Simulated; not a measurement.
Effect of the nuclear size on neutral oganesson, [Rn] 5f14 6d10 7s2 7p6. All-electron calculation, Dirac Kohn-Sham, LDA (Slater exchange, Perdew-Wang correlation), spin-unpolarised, spherical densities, finite nucleus; Fermi nuclear charge, rms radius 6.14 fm. Program: a radial shooting solver on a logarithmic mesh with Libxc functionals. The rms radius is varied about that value; shifts are against it.

| rms radius (fm) | total energy shift (eV) | density at nucleus (e/bohr^3) | 1s1/2 shift (meV) | 2s1/2 shift (meV) | 6s1/2 shift (meV) | 6p1/2 shift (meV) | 7s1/2 shift (meV) | 7p1/2 shift (meV) | 7p3/2 shift (meV) |
|---|---|---|---|---|---|---|---|---|---|
| 5.4481 | -1060 | 6.897e+07 | -363000 | -83600 | -487 | -94.4 | -84.8 | -11.3 | 3.23 |
| 5.853 | -434 | 6.387e+07 | -149000 | -34200 | -199 | -38.8 | -34.7 | -4.65 | 1.33 |
| 6.1352 | 0 | 6.072e+07 | 0.000 | 0.000 | 0.000 | 0.000 | 0.000 | 0.000 | 0.000 |
| 6.7426 | 930 | 5.487e+07 | 319000 | 73200 | 426 | 83.4 | 74.1 | 9.99 | -2.85 |
| 6.853 | 1100 | 5.392e+07 | 377000 | 86500 | 503 | 98.5 | 87.5 | 11.8 | -3.37 |

Slopes of the eigenvalues against <r^2> in GHz/fm^2, as finite differences over the two radii next to the reference (eigenvalue slopes, not the field-shift constants of lines): 1s1/2 1.01e+07, 2s1/2 2320000, 6s1/2 13500, 6p1/2 2640, 7s1/2 2350, 7p1/2 316, 7p3/2 -90.1.

Run times: 5 timed runs behind this needed 0.24 to 0.26 s of wall time each (median 0.24 s), on one thread (processor not recorded).
